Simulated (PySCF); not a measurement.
Isomers C9H8NP:

A. `C#Cc1cnc(C2CC2)cp1`
B. SMILES C#CP(C=C)c1cccnc1
C. SMILES c1c(C=C)pc(C)c(C#N)c1

Spectrum 1. 13C{1H} NMR (computed): δ 169.3 (C), 163.5 (CH), 153.8 (CH), 147.2 (C), 98.3 (CH), 88.6 (C), 24.4 (CH), 16.4 (CH2).

Spectrum 2. 13C{1H} NMR (computed): δ 186.9 (C), 180.2 (C), 145.4 (CH), 141.6 (CH), 129.6 (CH), 123.3 (C), 121.0 (C), 120.2 (CH2), 27.5 (CH3).

Spectrum 3. 13C{1H} NMR (computed): δ 160.2 (CH), 156.0 (CH), 146.3 (CH), 145.3 (CH), 135.7 (C), 130.1 (CH), 129.9 (CH2), 106.5 (CH), 85.4 (C).

[PySCF 2.14.0 with density-fitted response routines: shielding tensors at PBE0/pcSseg-1 (GIAO); geometry: GFN2-xTB; single conformer; non-relativistic; in vacuum; rapidly exchanging positions averaged]

Chemical shifts δ = σref − σ; 13C vs TMS, all at this level. Splittings of carbon signals by F and P are missing where no couplings were computed. Shifts are as computed. Against solution values, carbons near 30 ppm lie about +3 ppm off and those near 130 ppm about +5 ppm. Of 1211 compounds with measured shifts, 218 miss one by over three times the rms of a fit or turn the order of signals round; such compounds aren't used in these exercises.

Q: Match each spectrum to its structure.

A: 1–A, 2–C, 3–B.

- Spectrum 1 (A): 8 13C signals; δC 163.5 is an aromatic CH next to a ring nitrogen; δC 98.3 is a terminal alkyne carbon.
- Spectrum 2 (C): 9 13C signals; δC 145.4 is an alkene CH; δC 129.6 is an aromatic CH.
- Spectrum 3 (B): 9 13C signals; δC 160.2 is an aromatic CH next to a ring nitrogen; δC 156.0 is an aromatic CH next to a ring nitrogen.

Cost: 3 timed runs behind this (PBE0/pcSseg-1 NMR shielding; inputs of 19 atoms) needed 50 s to 2.1 min of wall time each, on one thread of Arm Neoverse V1 (where recorded). Some hosts were shared with other jobs.
